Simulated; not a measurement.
Reactions of `CC(C)[O][In]([Cl])[Cl]`.

Computed with an electronic-structure code on PBE0-D4/def2-TZVP structures; ΔE is electronic, products minus reactants. CCSD(T)/CBS is the MP2 limit (def2-TZVPP, def2-QZVPP) plus CCSD(T) − MP2 in def2-TZVPP, frozen cores. This one scheme is used for every species. DFT in def2-TZVPP. Elements past krypton have def2 core potentials. For Ga, Ge, Hf, In outer-core shells are correlated without core-valence functions, which leaves a few kJ/mol of doubt a bond. Scalar relativity is left out up to krypton. Each species was taken in one conformer, which may not be the lowest.

| reaction | B2PLYP (kJ/mol) | HF/CBS(def2) (kJ/mol) | ωB97M-V (kJ/mol) | MP2/CBS(def2) (kJ/mol) | CCSD(T)/CBS(def2) (kJ/mol) |
| --- | --- | --- | --- | --- | --- |
| `CC(C)[O][In]([Cl])[Cl]` + `[AlH2][GeH3]` → `[Cl][In]([Cl])[GeH3]` + `CC(C)[O][AlH2]` | -165 | -176 | -164 | -162 | -152 |
| `CC(C)[O][In]([Cl])[Cl]` + `CNC(C)=O` → `C[NH][In]([Cl])[Cl]` + `CC(=O)OC(C)C` | 20 | 9 | 19 | 23 | 21 |
| `CC(C)[O][In]([Cl])[Cl]` + `[GaH2][CH]1BO1` → `[Cl][In]([Cl])[CH]1BO1` + `CC(C)[O][GaH2]` | -39 | -44 | -37 | -32 | -31 |
| `CC(C)[O][In]([Cl])[Cl]` + `C=[CH][AlH][F]` → `C=[CH][In]([Cl])[Cl]` + `CC(C)[O][AlH][F]` | -108 | -118 | -106 | -104 | -100 |
| `CC(C)[O][In]([Cl])[Cl]` + `C#[C][Hf]([OH])([OH])[F]` → `C#[C][In]([Cl])[Cl]` + `CC(C)[O][Hf]([OH])([OH])[F]` | -104 | -120 | -103 | -100 | -97 |
| `CC(C)[O][In]([Cl])[Cl]` + `[SiH3][N]([SiH3])[GaH2]` → `[SiH3][N]([SiH3])[In]([Cl])[Cl]` + `CC(C)[O][GaH2]` | -2 | -10 | -2 | -3 | -2 |
| `CC(C)[O][In]([Cl])[Cl]` + `NB(F)S` → `[SH][In]([Cl])[Cl]` + `CC(C)OB(N)F` | -133 | -162 | -134 | -124 | -126 |
| `CC(C)[O][In]([Cl])[Cl]` + `CCCCC(=O)O` → `CCCCC(=O)OC(C)C` + `[OH][In]([Cl])[Cl]` | -8 | -13 | -8 | -7 | -6 |
| `CC(C)[O][In]([Cl])[Cl]` + `BNC(C)C` → `BN(C(C)C)C(C)C` + `[OH][In]([Cl])[Cl]` | 2 | 14 | -5 | -11 | -5 |

Largest T1 diagnostic: 0.016, for `C#[C][Hf]([OH])([OH])[F]`.

Wall-clock times of runs on species here (5 to 26 atoms): PBE0-D4/def2-TZVPP single point (26 runs), 1.2 to 14 s each on 2 to 4 threads, plus one NVIDIA H100 GPU for 9 of the runs; PBE0-D4/def2-TZVP vibrational analysis (17 runs), 31 s to 12 min each on 2 to 4 threads, plus one NVIDIA H100 GPU for 3 of the runs. They ran on various AMD EPYC, Arm Neoverse and Intel Xeon processors (where recorded). Some hosts and some GPUs were shared, so the times are rough. The program was a development build.
